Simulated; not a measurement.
Reactions of C8H4N2, SMILES `N#Cc1ccccc1C#N`.

Gas-phase electronic energies from the program, PBE0-D4/def2-TZVP geometries. CBS: MP2 limit from def2 TZ/QZ plus the TZ coupled-cluster correction, frozen cores. This one scheme is used for every species, atoms too. For atomizations the MP2-based limit and the directly extrapolated one differ by several kJ/mol either way, and by 10 to 25 for some Ge, Se and Sn compounds, so smaller differences from it don't rank the levels. No spin–orbit coupling; open shells (•) take unrestricted orbitals. Spin–orbit coupling would lower the free atoms: a little for C. Bonds to Ga, Ge are less sure, by a few kJ/mol each and by 10 to 20 or more in all where they break to atoms, as the def2 sets lack core-valence functions. Scalar relativity is left out up to krypton.

**Question.** Order these by ΔE at CCSD(T)/CBS, lowest first. (Best estimate.)
A. `N#Cc1ccccc1C#N` + `[SiH3]S` → `N#CS[SiH3]` + `N#Cc1ccccc1`
B. `N#Cc1ccccc1C#N` → 8 C• + 4 H• + 2 N•
C. `N#Cc1ccccc1C#N` + `N#[C][GeH3]` → `N#[C][GeH2][C]#N` + `N#Cc1ccccc1`
D. `N#Cc1ccccc1C#N` → `N#Cc1cccc(C#N)c1`
E. `N#Cc1ccccc1C#N` + `[Cl][GaH2]` → `N#[C][GaH][Cl]` + `N#Cc1ccccc1`
F. `N#Cc1ccccc1C#N` + `C=N` → `C=NC#N` + `N#Cc1ccccc1`
G. `N#Cc1ccccc1C#N` + H₂ → `N#Cc1ccccc1` + `C#N`

**Answer.** E (-61.5 kJ/mol), G (-38.9 kJ/mol), C (-26.2 kJ/mol), D (-6.3 kJ/mol), A (+17.7 kJ/mol), F (+26.6 kJ/mol), B (+7332.2 kJ/mol).

Largest T1 diagnostic: 0.016, for `C=NC#N`.

Wall-clock times of runs on species here: PBE0-D4/def2-TZVP vibrational analysis (13 runs), 0.15 s to 3.2 min each. They ran on 2 to 4 threads of various AMD EPYC, Arm Neoverse and Intel Xeon processors (where recorded), plus one NVIDIA H100 GPU for 3 of the runs. Some shared hosts and GPUs; development build.
